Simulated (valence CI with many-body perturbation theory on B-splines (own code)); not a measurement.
The numbers below are computed, except where a source is named.
Lv⁵¹⁺ in three bases

Level of theory: configuration interaction combined with many-body perturbation theory (CI+MBPT): five valence electrons over a frozen Dirac-Fock core [Kr] 4d10 4f14, radial functions for each j: 9 s, 9 p, 8 d, 6 f, 3 g, 1 h, with the one-electron correlation potential Σ1, the two-electron term Σ2, the three-electron term Σ3, Breit, model QED; selected CI, second order for the rest, scaled by the run's own slope (own B-spline code, finite nucleus).

No measured spectrum was set against this ion. As an estimate, large intervals hold to a few tenths of a per cent, small ones and those within an open d or f shell to about a per cent. The list stops below the first excitations out of the core. The start configuration was taken from a lighter ion of the sequence.

The reference run has the lowest level (5s^2 5p1/2^2 5p3/2) J=3/2 and an ionisation energy of 2273.36 eV. Its largest variational space holds 19999 state functions.

Levels are named by their leading jj configuration (3d3/2^4 stands for four electrons in 3d with j = 3/2), which in mixed levels can hold well under half, so a name can repeat and another be missing.

Changed runs:
A. basis 6 s, 6 p, 5 d, 3 f, 1 g
B. basis 5 s, 5 p, 4 d, 2 f

Excitation energies of the reference run in cm⁻¹, and shifts in cm⁻¹:

```
                     Level  Reference      A      B
(5s^2 5p1/2^2 5d3/2) J=3/2    1479620    +93   +534
(5s^2 5p1/2^2 5d5/2) J=5/2    1979700   +121   +739
(5s^2 5p1/2 5p3/2^2) J=3/2    2724730   -302   -665
(5s^2 5p1/2 5p3/2^2) J=5/2    2760310   -181   -219
(5s^2 5p1/2 5p3/2^2) J=1/2    2813670    -94   +101
    Ionisation energy (eV)    2273.36  -0.07  -0.19
```

Cost: 3 timed runs behind this needed 67 to 90 s of wall time each, on one thread of AMD EPYC 7R43 (Zen 3). The hosts were shared with other jobs, which can slow a run.
